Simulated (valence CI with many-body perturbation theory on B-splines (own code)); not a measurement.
## Energy levels of Ra⁸¹⁺

Computed by valence CI with perturbative core correlation (CI+MBPT): five valence electrons over a frozen Dirac-Fock core [He], a basis of 9 s, 9 p, 8 d, 6 f, 3 g, 1 h functions for each j, with the one-electron correlation potential Σ1, the two-electron term Σ2, the three-electron term Σ3, Breit, model QED; selected CI, second order for the rest, scaled by the run's own slope (own B-spline code, finite nucleus).

No measured spectrum was set against this ion. As an estimate, large intervals hold to a few tenths of a per cent, small ones and those within an open d or f shell to about a per cent. Among the levels kept, up to 2700 cm⁻¹ of a level comes from second order outside the variational space, and about a tenth of that is noise between levels of different J, which matters for small intervals.

Levels 1 to 43 of 43, with energies above the lowest level, (2s^2 2p1/2^2 2p3/2) J=3/2. "Leading %" is the weight of the configuration and term that name the level; weights of strongly mixed levels are sums over their largest components and can fall short. In the jj column 3d3/2^4 stands for four electrons in 3d with j = 3/2.

```
No.  Configuration  Term    J  E (eV)  Leading %                      Leading jj      g
  1        2s2 2p3   2P°  3/2       0         49      2s^2 2p1/2^2 2p3/2 (100 %)  1.290
  2        2s2 2p3   4S°  3/2    3168         56      2s^2 2p1/2 2p3/2^2 (100 %)  1.420
  3        2s2 2p3   2D°  5/2    3190        100      2s^2 2p1/2 2p3/2^2 (100 %)  1.144
  4        2s2 2p3   2P°  1/2    3262        100      2s^2 2p1/2 2p3/2^2 (100 %)  0.590
  5         2s 2p4    4P  5/2    3630         68      2s 2p1/2^2 2p3/2^2 (100 %)  1.419
  6         2s 2p4    2S  1/2    3767         66      2s 2p1/2^2 2p3/2^2 (100 %)  1.951
  7         2s 2p4    2P  3/2    3768         53      2s 2p1/2^2 2p3/2^2 (100 %)  1.153
  8        2s2 2p3   2P°  3/2    6441         51             2s^2 2p3/2^3 (99 %)  1.275
  9         2s 2p4    4P  3/2    6837         86        2s 2p1/2 2p3/2^3 (100 %)  1.578
 10         2s 2p4    2D  5/2    6881         68        2s 2p1/2 2p3/2^3 (100 %)  1.267
 11         2s 2p4    2P  1/2    6972         66        2s 2p1/2 2p3/2^3 (100 %)  1.317
 12         2s 2p4    2D  3/2    6977         56        2s 2p1/2 2p3/2^3 (100 %)  0.980
 13            2p5   2P°  3/2    7487         99          2p1/2^2 2p3/2^3 (99 %)  1.282
 14         2s 2p4    4P  1/2   10169         42              2s 2p3/2^4 (100 %)  1.889
 15            2p5   2P°  1/2   10695        100           2p1/2 2p3/2^4 (100 %)  0.590
 16     2s2 2p2 3s    4P  1/2   12402         45         2s^2 2p1/2^2 3s (100 %)  1.976
 17     2s2 2p2 3p   2P°  1/2   12542         47      2s^2 2p1/2^2 3p1/2 (100 %)  0.634
 18     2s2 2p2 3p   2P°  3/2   13493         36      2s^2 2p1/2^2 3p3/2 (100 %)  1.313
 19     2s2 2p2 3d    2D  3/2   13604         44      2s^2 2p1/2^2 3d3/2 (100 %)  0.776
 20     2s2 2p2 3d    2D  5/2   13842         37      2s^2 2p1/2^2 3d5/2 (100 %)  1.180
 21     2s2 2p2 3s    4P  3/2   15597         88     2s^2 2p1/2 2p3/2 3s (100 %)  1.639
 22     2s2 2p2 3s    2P  1/2   15610         67     2s^2 2p1/2 2p3/2 3s (100 %)  1.280
 23     2s2 2p2 3s    2D  5/2   15616         66     2s^2 2p1/2 2p3/2 3s (100 %)  1.285
 24     2s2 2p2 3s    2D  3/2   15625         64     2s^2 2p1/2 2p3/2 3s (100 %)  0.929
 25     2s2 2p2 3p   4P°  1/2   15735         49  2s^2 2p1/2 2p3/2 3p1/2 (100 %)  1.720
 26     2s2 2p2 3p   4D°  3/2   15740         54  2s^2 2p1/2 2p3/2 3p1/2 (100 %)  1.107
 27     2s2 2p2 3p   2F°  5/2   15752         51  2s^2 2p1/2 2p3/2 3p1/2 (100 %)  1.020
 28     2s2 2p2 3p   2P°  3/2   15813         43   2s^2 2p1/2 2p3/2 3p1/2 (99 %)  1.283
 29      2s 2p3 3s   4P°  5/2   16009         49     2s 2p1/2^2 2p3/2 3s (100 %)  1.562
 30      2s 2p3 3s   2P°  3/2   16046         36      2s 2p1/2^2 2p3/2 3s (99 %)  1.393
 31      2s 2p3 3s   2P°  1/2   16132         43     2s 2p1/2^2 2p3/2 3s (100 %)  0.819
 32      2s 2p3 3s   2P°  3/2   16144         40     2s 2p1/2^2 2p3/2 3s (100 %)  1.359
 33      2s 2p3 3p    2D  5/2   16160         27  2s 2p1/2^2 2p3/2 3p1/2 (100 %)  1.297
 34      2s 2p3 3p    4P  3/2   16161         30  2s 2p1/2^2 2p3/2 3p1/2 (100 %)  1.624
 35      2s 2p3 3p    2P  1/2   16272         37  2s 2p1/2^2 2p3/2 3p1/2 (100 %)  1.258
 36      2s 2p3 3p    2D  3/2   16273         36  2s 2p1/2^2 2p3/2 3p1/2 (100 %)  0.951
 37     2s2 2p2 3p   4D°  5/2   16675         52  2s^2 2p1/2 2p3/2 3p3/2 (100 %)  1.396
 38     2s2 2p2 3p   2P°  1/2   16680         37  2s^2 2p1/2 2p3/2 3p3/2 (100 %)  1.545
 39     2s2 2p2 3p   2D°  3/2   16685         53  2s^2 2p1/2 2p3/2 3p3/2 (100 %)  1.091
 40     2s2 2p2 3p   2F°  7/2   16690         66  2s^2 2p1/2 2p3/2 3p3/2 (100 %)  1.198
 41     2s2 2p2 3p   4S°  3/2   16718         34  2s^2 2p1/2 2p3/2 3p3/2 (100 %)  1.412
 42     2s2 2p2 3p   2D°  5/2   16727         67  2s^2 2p1/2 2p3/2 3p3/2 (100 %)  1.157
 43     2s2 2p2 3p   2P°  1/2   16758         87  2s^2 2p1/2 2p3/2 3p3/2 (100 %)  0.595
```

The ionisation energy to 2s2 2p2 3P_0 of the next ion comes out as 24163 eV (NIST: 24160 ± 160 eV (theoretical)). All 43 levels together are meant to be complete up to 16777 eV.

A run of the calculation behind this needed 49 s of wall time on one thread of Arm Neoverse N1. The host was shared, so the time is rough.
